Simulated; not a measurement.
Values are calculated unless marked as measured or tabulated.
Bk II, 96 electrons, occupied as [Rn] 5f8 6d1 7s1 (not the ground configuration).

Level of theory: Dirac Kohn-Sham, PBE, spin-unpolarised, spherical densities, finite nucleus; open shells fill j = l - 1/2 first; Fermi nuclear charge, rms radius 5.82 fm (estimated from 0.836 A^(1/3) + 0.57 fm) (a radial shooting solver on a logarithmic mesh with Libxc functionals).

Energy parts (hartree):
part                       energy
total                 -32198.8314
kinetic                40599.2386
electron-nucleus      -84155.9654
Hartree                11886.2256
exchange-correlation    -528.3303

Orbitals (lengths in bohr, moments of r in powers of bohr; <r^-3> diverges for s and p1/2):
| orbital | occ. | eigenvalue (hartree) | <r^4> | <r^-3> | <r> | small-component weight |
|---|---|---|---|---|---|---|
| 1s1/2 | 2 | -4840.223 | 1.474e-07 | - | 0.01261 | 1.44e-01 |
| 2s1/2 | 2 | -922.9431 | 0.00001943 | - | 0.05203 | 3.44e-02 |
| 2p1/2 | 2 | -892.8216 | 0.00001089 | - | 0.04177 | 3.46e-02 |
| 2p3/2 | 4 | -709.2207 | 0.00002260 | 42910 | 0.05270 | 2.86e-02 |
| 3s1/2 | 2 | -237.1662 | 0.0006894 | - | 0.1358 | 1.19e-02 |
| 3p1/2 | 2 | -223.1479 | 0.0005773 | - | 0.1271 | 1.19e-02 |
| 3p3/2 | 4 | -180.2596 | 0.0009810 | 10890 | 0.1467 | 1.01e-02 |
| 3d3/2 | 4 | -158.0192 | 0.0006120 | 1949 | 0.1260 | 9.99e-03 |
| 3d5/2 | 6 | -149.5911 | 0.0007098 | 1452 | 0.1317 | 9.56e-03 |
| 4s1/2 | 2 | -62.52425 | 0.01362 | - | 0.2937 | 4.41e-03 |
| 4p1/2 | 2 | -56.04682 | 0.01364 | - | 0.2909 | 4.31e-03 |
| 4p3/2 | 4 | -44.56844 | 0.02191 | 2961 | 0.3287 | 3.62e-03 |
| 4d3/2 | 4 | -34.26904 | 0.02227 | 503.0 | 0.3234 | 3.41e-03 |
| 4d5/2 | 6 | -32.19842 | 0.02528 | 363.8 | 0.3344 | 3.25e-03 |
| 4f5/2 | 6 | -18.63428 | 0.02460 | 92.82 | 0.3190 | 2.91e-03 |
| 4f7/2 | 8 | -18.07092 | 0.02614 | 86.23 | 0.3243 | 2.84e-03 |
| 5s1/2 | 2 | -14.46712 | 0.2296 | - | 0.6020 | 1.49e-03 |
| 5p1/2 | 2 | -11.84145 | 0.2683 | - | 0.6218 | 1.39e-03 |
| 5p3/2 | 4 | -8.95417 | 0.4354 | 741.1 | 0.7018 | 1.14e-03 |
| 5d3/2 | 4 | -5.09369 | 0.6916 | 106.8 | 0.7730 | 9.34e-04 |
| 5d5/2 | 6 | -4.66275 | 0.7980 | 75.92 | 0.8006 | 8.79e-04 |
| 6s1/2 | 2 | -2.33892 | 5.501 | - | 1.322 | 3.65e-04 |
| 6p1/2 | 2 | -1.55887 | 8.869 | - | 1.472 | 2.93e-04 |
| 6p3/2 | 4 | -1.09514 | 17.25 | 111.3 | 1.729 | 2.11e-04 |
| 5f5/2 | 6 | -0.52510 | 6.275 | 9.858 | 1.172 | 4.49e-04 |
| 5f7/2 | 2 | -0.46847 | 7.467 | 8.853 | 1.211 | 4.26e-04 |
| 7s1/2 | 1 | -0.36477 | 286.5 | - | 3.514 | 4.90e-05 |
| 6d3/2 | 1 | -0.29740 | 140.2 | 6.762 | 2.730 | 8.07e-05 |
| 6d5/2 | 0 | -0.27144 | 179.7 | 4.428 | 2.905 | 7.04e-05 |

The highest occupied level is 6d3/2 at -8.093 eV. The electron density at the nucleus is 9.453e+06 e/bohr^3. Summed over all electrons, <r^2> = 73.84 bohr^2, which gives a Langevin (diamagnetic) susceptibility term of -58.5 x 10^-6 cm^3/mol.

Cost: the run behind this needed 0.22 s of wall time on one thread (processor not recorded).
